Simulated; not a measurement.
The numbers below are computed, except where a source is named.
Species: the sulfur ion S3+. Configuration: [Ne] 3s2 3p1. Level of theory: scalar-relativistic Kohn-Sham, r2SCAN, spin-unpolarised, spherical densities, finite nucleus; meta-GGA in the generalised Kohn-Sham scheme; Fermi nuclear charge, rms radius 3.2611 fm (a radial shooting solver on a logarithmic mesh with Libxc functionals).

Radial electron density D(r) = 4 pi r^2 rho(r):

| r (bohr) | D(r) (e/bohr) |
|---|---|
| 0.004521 | 0.6187 |
| 0.005747 | 0.9583 |
| 0.007364 | 1.489 |
| 0.009362 | 2.250 |
| 0.012 | 3.386 |
| 0.01525 | 4.916 |
| 0.01954 | 7.016 |
| 0.02484 | 9.548 |
| 0.03184 | 12.52 |
| 0.04047 | 15.36 |
| 0.05186 | 17.60 |
| 0.06593 | 18.41 |
| 0.08449 | 17.39 |
| 0.1074 | 15.01 |
| 0.1376 | 12.59 |
| 0.175 | 12.03 |
| 0.2242 | 13.97 |
| 0.285 | 16.75 |
| 0.3653 | 17.49 |
| 0.4643 | 14.49 |
| 0.595 | 8.974 |
| 0.7564 | 4.470 |
| 0.9694 | 2.582 |
| 1.232 | 2.471 |
| 1.579 | 2.182 |
| 2.007 | 1.276 |
| 2.572 | 0.4252 |
| 3.27 | 0.07893 |
| 4.191 | 0.006577 |
| 5.327 | 0.0002544 |

D(r) has 3 maxima, at r = 0.0654, 0.340, 1.26 bohr, and minima at 0.164, 1.10 bohr, inside which lie 2.18, 10.48 electrons.

Cost: the run behind this took 0.1 s (wall time) on one thread (processor not recorded).
